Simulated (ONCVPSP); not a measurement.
# Pseudopotential generation for Re: ONCV, PBE, scalar-relativistic.

ONCVPSP 4.0.1 was run on this input:

```
# ATOM AND REFERENCE CONFIGURATION
# atsym  z   nc   nv     iexc    psfile
  Re 75.00   10    4        4      upf
#
#   n    l    f
    1    0    2.00
    2    0    2.00
    2    1    6.00
    3    0    2.00
    3    1    6.00
    3    2   10.00
    4    0    2.00
    4    1    6.00
    4    2   10.00
    4    3   14.00
    5    0    2.00
    5    1    6.00
    5    2    5.00
    6    0    2.00
#
# PSEUDOPOTENTIAL AND OPTIMIZATION
# lmax
    3
#
#   l,   rc,      ep,       ncon, nbas, qcut
    0    1.55    0.00    4    8    8.60
    1    1.60    0.00    3    6    9.00
    2    2.00    0.00    3    8    8.40
    3    1.85    0.45    4    9    5.80
#
# LOCAL POTENTIAL
# lloc, lpopt,  rc(5),   dvloc0
    4    2    1.35    0.00
#
# VANDERBILT-KLEINMAN-BYLANDER PROJECTORs
# l, nproj, debl
    0    2    3.60
    1    2    1.70
    2    2    0.50
    3    2    3.40
#
# MODEL CORE CHARGE
# icmod, fcfact, rcfact
    3    4.25    1.60
#
# LOG DERIVATIVE ANALYSIS
# epsh1, epsh2, depsh
   -5.00    5.00    0.04
#
# OUTPUT GRID
# rlmax, drl
    6.00    0.01
#
# TEST CONFIGURATIONS
# ncnf
    4
# nvcnf
#   n    l    f
    4
    5    0    2.00
    5    1    6.00
    5    2    5.00
    6    0    1.00
#
    4
    5    0    2.00
    5    1    6.00
    5    2    5.00
    6    0    0.00
#
    4
    5    0    2.00
    5    1    6.00
    5    2    4.00
    6    0    0.00
#
    5
    5    0    2.00
    5    1    6.00
    5    2    5.00
    6    0    0.00
    6    1    1.00
#
```

Command:

```bash
oncvpsp.x < Re.dat > Re.out
```

Output (shortened: citation, most of the input echo, consistency checks and plot data are left out):

```
ONCVPSP  (Optimized Norm-Conservinng Vanderbilt PSeudopotential)
scalar-relativistic version 4.0.1

#   n    l    f        energy (Ha)
    1    0    2.00    -2.6337387E+03
    2    0    2.00    -4.5663410E+02
    2    1    6.00    -3.9844912E+02
    3    0    2.00    -1.0571942E+02
    3    1    6.00    -8.8565659E+01
    3    2   10.00    -6.9135586E+01
    4    0    2.00    -2.2062537E+01
    4    1    6.00    -1.6437217E+01
    4    2   10.00    -9.3832747E+00
    4    3   14.00    -1.5548057E+00
    5    0    2.00    -3.1329405E+00
    5    1    6.00    -1.7276131E+00
    5    2    5.00    -1.9723111E-01
    6    0    2.00    -2.1841899E-01

Reference configufation results
  iterations    28
  all-electron total energy (Ha)   -1.66922272D+04

Begin loop to  construct optimized pseudo wave functions
and semi-local pseudopoentials for all angular momenta

Calculating optimized projector #   1

 for l=   0

    Fraction of norm inside rc  0.923646
    Optimizing pswf for qcut=   8.60 a_B^-1,  ecut=  36.99 Ha
    Residual kinetic energy error=  8.09D-07 Ha

    Energy error per electron        Cutoff
         Ha          eV             Ha
         0.01000     0.27211       20.67
         0.00100     0.02721       25.92
         0.00010     0.00272       30.17
         0.00001     0.00027       33.39

Calculating optimized projector #   2

 for l=   0

    Fraction of norm inside rc  0.050654
    Optimizing pswf for qcut=   8.60 a_B^-1,  ecut=  36.99 Ha
    Residual kinetic energy error=  6.99D-07 Ha

    Energy error per electron        Cutoff
         Ha          eV             Ha
         0.01000     0.27211       16.79
         0.00100     0.02721       23.65
         0.00010     0.00272       28.93
         0.00001     0.00027       32.82

WARNING wellstate: negative energy specified for n= 6 l=  1
WARNING scattering state with energy  0.25000000
WARNING will be used for the first projector

   Wellstate for l =  1  n =  6
     eigenvalue =   0.2500
     asymptotic potential =   0.7500
     half-point radius =  3.5369

Calculating optimized projector #   1

 for l=   1

    Fraction of norm inside rc  0.837174
    Optimizing pswf for qcut=   9.00 a_B^-1,  ecut=  40.51 Ha
    Residual kinetic energy error=  1.52D-06 Ha

    Energy error per electron        Cutoff
         Ha          eV             Ha
         0.01000     0.27211       18.86
         0.00100     0.02721       26.52
         0.00010     0.00272       31.96
         0.00001     0.00027       36.15

Calculating optimized projector #   2

 for l=   1

    Fraction of norm inside rc  0.075771
    Optimizing pswf for qcut=   9.00 a_B^-1,  ecut=  40.51 Ha
    Residual kinetic energy error=  3.60D-07 Ha

    Energy error per electron        Cutoff
         Ha          eV             Ha
         0.01000     0.27211        9.26
         0.00100     0.02721       24.10
         0.00010     0.00272       30.42
         0.00001     0.00027       35.06

   Wellstate for l =  2  n =  6
     eigenvalue =   0.3028
     asymptotic potential =   0.8028
     half-point radius =  6.7197

Calculating optimized projector #   1

 for l=   2

    Fraction of norm inside rc  0.622983
    Optimizing pswf for qcut=   8.40 a_B^-1,  ecut=  35.29 Ha
    Residual kinetic energy error=  1.44D-09 Ha

    Energy error per electron        Cutoff
         Ha          eV             Ha
         0.01000     0.27211       12.15
         0.00100     0.02721       16.32
         0.00010     0.00272       20.07
         0.00001     0.00027       23.35

Calculating optimized projector #   2

 for l=   2

    Fraction of norm inside rc  0.105054
    Optimizing pswf for qcut=   8.40 a_B^-1,  ecut=  35.29 Ha
    Residual kinetic energy error=  2.50D-10 Ha

    Energy error per electron        Cutoff
         Ha          eV             Ha
         0.01000     0.27211        9.85
         0.00100     0.02721       14.26
         0.00010     0.00272       18.24
         0.00001     0.00027       21.68

   Wellstate for l =  3  n =  5
     eigenvalue =   0.4500
     asymptotic potential =   0.9500
     half-point radius =  6.3156

   Wellstate for l =  3  n =  7
     eigenvalue =   3.8500
     asymptotic potential =   4.3500
     half-point radius =  3.5494

Calculating optimized projector #   1

 for l=   3

    Fraction of norm inside rc  0.020023
    Optimizing pswf for qcut=   5.79 a_B^-1,  ecut=  16.77 Ha
    Residual kinetic energy error=  8.18D-05 Ha

    Energy error per electron        Cutoff
         Ha          eV             Ha
         0.01000     0.27211        3.98
         0.00100     0.02721       10.27
         0.00010     0.00272       16.34
         0.00001     0.00027       84.73

Calculating optimized projector #   2

 for l=   3

    Fraction of norm inside rc  0.165374
    Optimizing pswf for qcut=   5.79 a_B^-1,  ecut=  16.77 Ha
    Residual kinetic energy error=  5.55D-02 Ha

    Energy error per electron        Cutoff
         Ha          eV             Ha
         0.01000     0.27211       50.64
         0.00100     0.02721      120.27
         0.00010     0.00272      135.51
         0.00001     0.00027      192.10

Construct Vanderbilt / Kleinmman-Bylander projectors

B matrix Hermiticity error, ll=   0
   1   2    4.2125E-04

  Orthonormal projector coefficients  1.0638E+01 -2.4133E-01

B matrix Hermiticity error, ll=   1
   1   2    2.9380E-04

  Orthonormal projector coefficients  3.9234E+00 -6.3074E-02

B matrix Hermiticity error, ll=   2
   1   2    3.7361E-05

  Orthonormal projector coefficients  7.1705E-01  3.3505E-01

B matrix Hermiticity error, ll=   3
   1   2   -8.0097E-05

  Orthonormal projector coefficients  9.8465E+01  6.9343E-01

Model core correction analysis
  based on d2Exc/dn_idn_j

d2excae - all-electron derivatives

   -2.906522D-02   -2.526862D-02   -1.128139D-02   -1.596978D-03
   -2.526864D-02   -2.524275D-02   -1.489526D-02   -2.488337D-03
   -1.128140D-02   -1.489527D-02   -1.785290D-02   -1.196612D-02
   -1.596890D-03   -2.488046D-03   -1.196458D-02   -2.378182D-02

d2excps - pseudofunction derivatives with no core correction

   -4.546512D-02   -3.546790D-02   -1.422309D-02   -2.959579D-03
   -3.546908D-02   -3.170581D-02   -1.689393D-02   -3.302683D-03
   -1.422356D-02   -1.689405D-02   -1.862456D-02   -1.224647D-02
   -2.959755D-03   -3.302421D-03   -1.224490D-02   -2.398674D-02

rms 2nd derivative error    5.862683E-03

rmatch, rhocmatch    0.9068   12.0216

Teter function model core charge with specified parameters

d2excps - pseudofunction derivatives with core correction

   -2.509835D-02   -2.140311D-02   -9.966133D-03   -1.688937D-03
   -2.140313D-02   -2.100683D-02   -1.303621D-02   -2.593093D-03
   -9.966102D-03   -1.303617D-02   -1.662349D-02   -1.197405D-02
   -1.688861D-03   -2.592837D-03   -1.197246D-02   -2.372435D-02

rms 2nd derivative error    2.172117E-03

Pseudoatom total energy  -80.013483

Diagnostic tests using Vanderbilt-Kleinman-Bylander pseudopotentials
  1 or more projectors used as specified by nproj input data

   l    rcore       rmatch      e in        delta e   norm test  slope test

   0   1.5535918   1.6007622  -3.1329405  -0.0000040   1.0002596   1.0002536
   0   1.5535918   1.6007622  -0.2184190   0.0000056   1.0000482   1.0000456

   1   1.6007622   1.6493648  -1.7276131  -0.0000165   1.0001999   1.0002073
   1   1.6007622   1.6493648   0.2500000  -0.0000129   1.0003262   1.0003262

   2   2.0093245   2.0703319  -0.1972311   0.0000003   1.0000740   1.0000837
   2   2.0093245   2.0703319   0.3027689   0.0000034   1.0001728   1.0001728

   3   1.8589869   1.9154298   0.4500000   0.0000222   1.0001950   1.0001950
   3   1.8589869   1.9154298   3.8500000   0.0000016   1.0002577   1.0002577

 Testing for bound ghosts
   n   l    E NL Schr. Eq   E Basis Diag.   E Cutoff

   1   0       -3.132945       -3.132944    109.45
   2   0       -0.218413       -0.144213    109.45

   2   1       -1.727630       -1.727608     60.68

   3   2       -0.197231       -0.195202     85.30

 Testing for highly-localized positive-energy ghosts
       l    <radius>/rc     E Basis Diag.   E Cutoff

       3        0.915398       38.323106    141.70  WARNING - GHOST(+)

       3        0.736705       61.134319    141.70  WARNING - GHOST(+)

       3        0.576103       88.944342    141.70  WARNING - GHOST(+)

       3        0.652756      181.539740    141.70  WARNING - GHOST(+)

Test configuration 0

   n   l     f        eae           eps        diff
   1   0  2.0000-2633.73871380
   2   0  2.0000 -456.63410350
   2   1  6.0000 -398.44912426
   3   0  2.0000 -105.71941967
   3   1  6.0000  -88.56565872
   3   2 10.0000  -69.13558594
   4   0  2.0000  -22.06253706
   4   1  6.0000  -16.43721694
   4   2 10.0000   -9.38327472
   4   3 14.0000   -1.55480569
   5   0  2.0000   -3.13294052   -3.13294450   -3.98D-06
   5   1  6.0000   -1.72761312   -1.72762962   -1.65D-05
   5   2  5.0000   -0.19723111   -0.19723081    2.97D-07
   6   0  2.0000   -0.21841899   -0.21841343    5.56D-06

    Total energies and differences
      AE_ref= -1.66922272D+04  AE_tst= -1.66922272D+04  dif=  0.00D+00
      PS_ref= -8.00134829D+01  PS_tst= -8.00134829D+01  dif= -5.68D-14
      PSP excitation error=  5.68D-14

Test configuration 1

   n   l     f        eae           eps        diff
   1   0  2.0000-2634.02579288
   2   0  2.0000 -456.91906887
   2   1  6.0000 -398.73414772
   3   0  2.0000 -106.00467843
   3   1  6.0000  -88.85092106
   3   2 10.0000  -69.42069518
   4   0  2.0000  -22.34795228
   4   1  6.0000  -16.72259074
   4   2 10.0000   -9.66852308
   4   3 14.0000   -1.84001823
   5   0  2.0000   -3.41860063   -3.41889025   -2.90D-04
   5   1  6.0000   -2.01427839   -2.01420766    7.07D-05
   5   2  5.0000   -0.47561849   -0.47547964    1.39D-04
   6   0  1.0000   -0.46610948   -0.46627519   -1.66D-04

    Total energies and differences
      AE_ref= -1.66922272D+04  AE_tst= -1.66918873D+04  dif=  3.40D-01
      PS_ref= -8.00134829D+01  PS_tst= -7.96734167D+01  dif=  3.40D-01
      PSP excitation error= -1.94D-04

Test configuration 2

   n   l     f        eae           eps        diff
   1   0  2.0000-2634.35423161
   2   0  2.0000 -457.24468089
   2   1  6.0000 -399.05984850
   3   0  2.0000 -106.33033121
   3   1  6.0000  -89.17658001
   3   2 10.0000  -69.74620089
   4   0  2.0000  -22.67370831
   4   1  6.0000  -17.04829363
   4   2 10.0000   -9.99405792
   4   3 14.0000   -2.16536127
   5   0  2.0000   -3.74364655   -3.74465461   -1.01D-03
   5   1  6.0000   -2.33935568   -2.33945035   -9.47D-05
   5   2  5.0000   -0.78703669   -0.78686570    1.71D-04

    Total energies and differences
      AE_ref= -1.66922272D+04  AE_tst= -1.66912875D+04  dif=  9.40D-01
      PS_ref= -8.00134829D+01  PS_tst= -7.90730710D+01  dif=  9.40D-01
      PSP excitation error= -7.08D-04

Test configuration 3

   n   l     f        eae           eps        diff
   1   0  2.0000-2634.84724802
   2   0  2.0000 -457.73953200
   2   1  6.0000 -399.55472357
   3   0  2.0000 -106.82248097
   3   1  6.0000  -89.66873644
   3   2 10.0000  -70.23884887
   4   0  2.0000  -23.16502723
   4   1  6.0000  -17.53966736
   4   2 10.0000  -10.48553532
   4   3 14.0000   -2.65582947
   5   0  2.0000   -4.22725511   -4.23040965   -3.15D-03
   5   1  6.0000   -2.81277826   -2.81489537   -2.12D-03
   5   2  4.0000   -1.21493443   -1.21614490   -1.21D-03

    Total energies and differences
      AE_ref= -1.66922272D+04  AE_tst= -1.66902905D+04  dif=  1.94D+00
      PS_ref= -8.00134829D+01  PS_tst= -7.80755589D+01  dif=  1.94D+00
      PSP excitation error= -1.26D-03

Test configuration 4

   n   l     f        eae           eps        diff
   1   0  2.0000-2634.08293958
   2   0  2.0000 -456.97526432
   2   1  6.0000 -398.79030244
   3   0  2.0000 -106.06118318
   3   1  6.0000  -88.90741795
   3   2 10.0000  -69.47712283
   4   0  2.0000  -22.40462156
   4   1  6.0000  -16.77922656
   4   2 10.0000   -9.72507692
   4   3 14.0000   -1.89652543
   5   0  2.0000   -3.47525098   -3.47586483   -6.14D-04
   5   1  6.0000   -2.07068779   -2.07065456    3.32D-05
   5   2  5.0000   -0.52496599   -0.52484322    1.23D-04
   6   1  1.0000   -0.28415018   -0.28423889   -8.87D-05

    Total energies and differences
      AE_ref= -1.66922272D+04  AE_tst= -1.66916739D+04  dif=  5.53D-01
      PS_ref= -8.00134829D+01  PS_tst= -7.94597728D+01  dif=  5.54D-01
      PSP excitation error= -4.34D-04
```

The run took about 8 s on one core of a shared server CPU.
